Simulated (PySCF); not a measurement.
BCl₃ + H₂O → BOCl + 2 HCl

Level: PBE0 in the def2-TZVP basis family, all electrons, no relativity, computed in PySCF with density fitting; open shells unrestricted.

```tsv
species	state and structure	E (Eh)	ZPE (kJ/mol)	H(298 K) − H(0) (kJ/mol)	S° (J/(mol K))
BCl₃	singlet, D3h, B–Cl 1.737 Å (×3)	-1405.13595	20.2	14.0	289.2
H₂O	singlet, C2v, O–H 0.960 Å (×2); H–O–H 105.1°	-76.37736	56.5	9.9	188.7
BOCl	singlet, C∞v, B–Cl 1.681 Å, B–O 1.204 Å; Cl–B–O 180.0°	-560.13955	21.3	10.5	236.3
HCl	singlet, C∞v, H–Cl 1.279 Å	-460.66440	17.9	8.7	186.6
```

What is the electronic reaction energy?

At PBE0/def2-TZVP, ΔE = 118.0 kJ/mol from the differences of the total energies times 2625.5, uphill. Hydrolysis steps of this kind drive oxide growth by atomic layer deposition.

Add zero-point, thermal and entropy terms for 298.15 K and 1 bar.

ΔZPE = -19.6 and Δ[H(298) − H(0)] = 4.0 kJ/mol give ΔH° = 102.4 kJ/mol. ΔS° = 131.6 J/(mol K), so ΔG° = 102.4 − 298.15 × (0.1316) = 63 kJ/mol and log₁₀K = -11.1. ΔG° would change sign near 780 K if ΔH° and ΔS° stayed fixed.

The structures come from searches over a few start shapes, so lower isomers are not excluded.

Time and hardware: 4 timed runs behind this (inputs of 2 to 4 atoms) took 2.6 to 16 s of wall time each, on 1 to 4 threads of Arm Neoverse V2 or Intel Xeon Platinum 8375C (Ice Lake), where recorded. Some hosts were shared, so the times are rough.
